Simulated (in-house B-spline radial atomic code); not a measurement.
A calculation on the hassium ion Hs⁵⁺: its settings, and results tabulated from the run. Computed with a radial B-spline atomic code at the basis-set limit: Dirac-Kohn-Sham LDA PW92, spherical fractional occupations, Fermi nucleus of rms radius 5.96664 fm.

Command:
```bash
python run_scf.py task.json out
```
Settings (nuclear radius in fm, mass in u):
```
Z                108
configuration    [Rn] 5f14 6d3
hamiltonian      dirac
method           lda,pw
spin_polarised   False
nucleus          fermi
rms_radius       5.96664
atomic_mass      269.13365
speed_of_light   137.035999084
```

Output (hartree, bohr):
```
 radial grid: 70 intervals, B-splines of order 8, outer radius 33.6842 bohr

 iter        energy (Eh)    residual
    1      -42824.444094    3.20e+00
    2      -42832.419234    3.72e-01
    3      -42835.136983    1.46e-01
    4      -42835.261998    5.15e-02
    5      -42835.273497    1.44e-02
    6      -42835.275494    2.01e-03
    7      -42835.275534    1.32e-03
    8      -42835.275577    1.65e-05
    9      -42835.275577    3.44e-06
   10      -42835.275577    4.20e-08

 total energy                    -42835.27558
 kinetic                           58781.9181
 electron-nucleus                -116249.3080
 Hartree                           15262.2247
 exchange-correlation               -630.1104

 first-order corrections (not in the total)
   Gaunt                            76.8713
   retardation                      -7.8739
   frequency dependence             -2.1420
   self-energy                      71.5397
   Uehling                         -23.7460
   Wichmann-Kroll                    1.4666
   recoil                            0.0440

 orbital      occ     eigenvalue          <r>       <r^2>       <1/r>       <r^4>     <1/r^3>       r_max    small
 1s1/2      2.000     -6372.6465    0.0105282 0.000160334      169.67  7.8896e-08           -    0.005818  1.87e-01
 2s1/2      2.000     -1273.6340    0.0432159  0.00229162     44.8619 9.71158e-06           -     0.03717  4.58e-02
 2p1/2      2.000     -1239.1324    0.0338784  0.00149855     45.2643 5.16331e-06           -     0.02482  4.64e-02
 2p3/2      4.000      -914.9140    0.0465533  0.00264764      27.517 1.38603e-05     64316.8     0.03612  3.59e-02
 3s1/2      2.000      -338.9995     0.113946   0.0150465     15.8752  0.00034775           -      0.1064  1.60e-02
 3p1/2      2.000      -322.2541     0.105654   0.0132012     15.8827 0.000282801           -     0.09712  1.61e-02
 3p3/2      4.000      -244.5367     0.128251   0.0191754     11.1534 0.000576485     17164.1      0.1191  1.30e-02
 3d3/2      4.000      -218.1149     0.109505   0.0140885     11.0587 0.000349605     3103.97      0.0903  1.29e-02
 3d5/2      6.000      -204.2165     0.115776   0.0156202     10.2998 0.000420924     2132.35      0.0958  1.22e-02
 4s1/2      2.000       -96.0501     0.244802   0.0678994     6.78118  0.00659778           -      0.2357  6.18e-03
 4p1/2      2.000       -87.9614     0.240516    0.066123     6.69843  0.00640463           -        0.23  6.11e-03
 4p3/2      4.000       -66.1452     0.282426   0.0906676     5.08179   0.0118857     4935.88      0.2707  4.91e-03
 4d3/2      4.000       -53.4537     0.274261   0.0866567      4.9159   0.0114254     867.498      0.2567  4.68e-03
 4d5/2      6.000       -49.7945     0.285676   0.0937822     4.64524   0.0133155     575.303      0.2675  4.43e-03
 5s1/2      2.000       -25.3941     0.487907    0.266578     3.12447   0.0988819           -      0.4719  2.29e-03
 5p1/2      2.000       -21.8561     0.497583    0.278514     3.02004    0.109603           -      0.4774  2.18e-03
 5p3/2      4.000       -15.7743      0.58232    0.380847     2.38974    0.205081     1366.42      0.5557  1.70e-03
 4f5/2      6.000       -33.0834     0.265531   0.0815319     4.42681   0.0112939     154.525      0.2197  4.08e-03
 4f7/2      8.000       -32.0236     0.270881   0.0846959     4.32582   0.0121299     140.923      0.2243  3.97e-03
 5d3/2      4.000       -10.6038     0.622196    0.439222     2.18055    0.284856     213.225      0.5783  1.46e-03
 5d5/2      6.000        -9.7263     0.648909    0.477553     2.06786    0.337245     138.148      0.6013  1.36e-03
 6s1/2      2.000        -5.9209      1.02295     1.16561     1.35382     1.90898           -      0.9547  6.31e-04
 6p1/2      2.000        -4.7190      1.10078     1.35474     1.24232     2.63045           -        1.01  5.43e-04
 6p3/2      4.000        -3.5513       1.3237     1.95571    0.985174      5.4774     249.047       1.206  3.79e-04
 5f5/2      6.000        -3.7580     0.788768    0.728874      1.6556    0.919573      25.297      0.6643  9.19e-04
 5f7/2      8.000        -3.5912     0.808484    0.766283     1.61155     1.02098     22.5554       0.678  8.80e-04
 6d3/2      1.200        -2.1577      1.65528     3.08157    0.770483     14.1681     26.5501       1.455  2.36e-04
 6d5/2      1.800        -2.0503      1.73163     3.36816    0.732009     16.8471     16.8911       1.525  2.15e-04
```

Time taken, with all properties: 2.3 s on 1 thread of Arm Neoverse V2, with other jobs on the host.

For the Dirac Hamiltonian the kinetic term is c α·p + (β - 1)c².
